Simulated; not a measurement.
Ac XIII, 77 electrons, occupied as [Xe] 4f14 5d9 (the NIST ground configuration).

All-electron calculation, Dirac Kohn-Sham, PBE, spin-unpolarised, spherical densities, point nucleus; open shells are shared between the two j in proportion to 2j + 1. Program: a radial shooting solver on a logarithmic mesh with Libxc functionals.

Energy parts (eV):
total: -700628.21
kinetic: 845218.64
electron-nucleus: -1782864.99
Hartree: 249110.41
exchange-correlation: -12092.27

Orbitals (lengths in bohr, moments of r in powers of bohr):
[
 {"orbital": "1s1/2", "occ.": "2", "eigenvalue (eV)": "-107075.5", "<r>": "0.01432", "small-component weight": "1.18e-01"},
 {"orbital": "2s1/2", "occ.": "2", "eigenvalue (eV)": "-19893.33", "<r>": "0.05940", "small-component weight": "2.77e-02"},
 {"orbital": "2p1/2", "occ.": "2", "eigenvalue (eV)": "-19164.09", "<r>": "0.04832", "small-component weight": "2.78e-02"},
 {"orbital": "2p3/2", "occ.": "4", "eigenvalue (eV)": "-15912.32", "<r>": "0.05815", "small-component weight": "2.38e-02"},
 {"orbital": "3s1/2", "occ.": "2", "eigenvalue (eV)": "-5094.698", "<r>": "0.1545", "small-component weight": "9.44e-03"},
 {"orbital": "3p1/2", "occ.": "2", "eigenvalue (eV)": "-4764.620", "<r>": "0.1455", "small-component weight": "9.39e-03"},
 {"orbital": "3p3/2", "occ.": "4", "eigenvalue (eV)": "-4021.922", "<r>": "0.1632", "small-component weight": "8.22e-03"},
 {"orbital": "3d3/2", "occ.": "4", "eigenvalue (eV)": "-3494.815", "<r>": "0.1410", "small-component weight": "8.11e-03"},
 {"orbital": "3d5/2", "occ.": "6", "eigenvalue (eV)": "-3341.660", "<r>": "0.1463", "small-component weight": "7.81e-03"},
 {"orbital": "4s1/2", "occ.": "2", "eigenvalue (eV)": "-1399.732", "<r>": "0.3372", "small-component weight": "3.38e-03"},
 {"orbital": "4p1/2", "occ.": "2", "eigenvalue (eV)": "-1252.726", "<r>": "0.3363", "small-component weight": "3.28e-03"},
 {"orbital": "4p3/2", "occ.": "4", "eigenvalue (eV)": "-1062.197", "<r>": "0.3720", "small-component weight": "2.83e-03"},
 {"orbital": "4d3/2", "occ.": "4", "eigenvalue (eV)": "-826.7217", "<r>": "0.3704", "small-component weight": "2.62e-03"},
 {"orbital": "4d5/2", "occ.": "6", "eigenvalue (eV)": "-791.3720", "<r>": "0.3813", "small-component weight": "2.51e-03"},
 {"orbital": "4f5/2", "occ.": "6", "eigenvalue (eV)": "-482.8150", "<r>": "0.3748", "small-component weight": "2.17e-03"},
 {"orbital": "4f7/2", "occ.": "8", "eigenvalue (eV)": "-473.8826", "<r>": "0.3802", "small-component weight": "2.12e-03"},
 {"orbital": "5s1/2", "occ.": "2", "eigenvalue (eV)": "-435.5036", "<r>": "0.7081", "small-component weight": "1.06e-03"},
 {"orbital": "5p1/2", "occ.": "2", "eigenvalue (eV)": "-379.6227", "<r>": "0.7382", "small-component weight": "9.73e-04"},
 {"orbital": "5p3/2", "occ.": "4", "eigenvalue (eV)": "-335.3715", "<r>": "0.8115", "small-component weight": "8.33e-04"},
 {"orbital": "5d3/2", "occ.": "3.6", "eigenvalue (eV)": "-252.3277", "<r>": "0.9010", "small-component weight": "6.72e-04"},
 {"orbital": "5d5/2", "occ.": "5.4", "eigenvalue (eV)": "-245.4435", "<r>": "0.9241", "small-component weight": "6.44e-04"}
]

The highest occupied level is 5d5/2 at -245.44 eV. For comparison, the ionisation energy in NIST's Atomic Spectra Database is 255 eV (theoretical). In exact Kohn-Sham theory the highest level is minus the ionisation energy, but local and semilocal functionals leave it too shallow, through self-interaction and a potential that decays too fast; potentials with the right tail come closer. Summed over all electrons, <r^2> = 19.41 bohr^2, which gives a Langevin (diamagnetic) susceptibility term of -15.4 x 10^-6 cm^3/mol. The density falls to 0.001 e/bohr^3 at r = 2.16 bohr.

Beside tabulated values, note that spin-unpolarised runs miss the spin-polarisation part of the exchange energy of open shells.

Run time: the calculation behind this took 0.21 s on one thread (processor not recorded).
